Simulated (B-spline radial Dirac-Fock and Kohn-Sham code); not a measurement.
**Rf⁴⁺ 6p1/2: cross section and angular parameters**

System: rutherfordium as Rf⁴⁺, [Rn] 5f14 (predicted ground configuration); threshold 95.77 eV (orbital energy of the model). The computed values come from a radial B-spline solver: Dirac-Hartree-Slater photoionisation with a Latter tail; cross sections with all multipoles, angular parameters from the dipole term and its interference with E2.

```csv
hν (eV),σ (kb),β,γ,δ
128,448,1.814,0.284,-0.006
150,280,1.684,0.337,-0.005
188,143,1.445,0.363,0.000
211,101,1.300,0.352,0.004
251,61.2,1.063,0.307,0.013
400,17.1,0.362,0.095,0.043
432,?,?,?,?
546,8.09,0.030,0.045,0.054
691,5.07,0.027,0.169,0.047
758,4.33,0.088,0.254,0.040
798,3.99,0.134,0.307,0.035
800,3.97,0.137,0.310,0.035
1000,2.92,0.412,0.551,0.014
1060,2.72,0.495,0.609,0.009
1140,2.49,0.601,0.677,0.003
1486.9,1.85,0.963,0.837,-0.017
2320,1.12,1.393,0.773,-0.031
3900,0.589,1.640,0.393,-0.028
5140,0.402,1.698,0.189,-0.024
5414.7,0.373,1.705,0.157,-0.024
9160,0.162,1.721,0.027,-0.019
9850,0.144,1.718,0.043,-0.019
10600,0.127,1.713,0.068,-0.018
```

Problem. Give the values at 432 eV.

Solution. σ = 14.0 kb, β = 0.254, γ = 0.066, δ = 0.047.
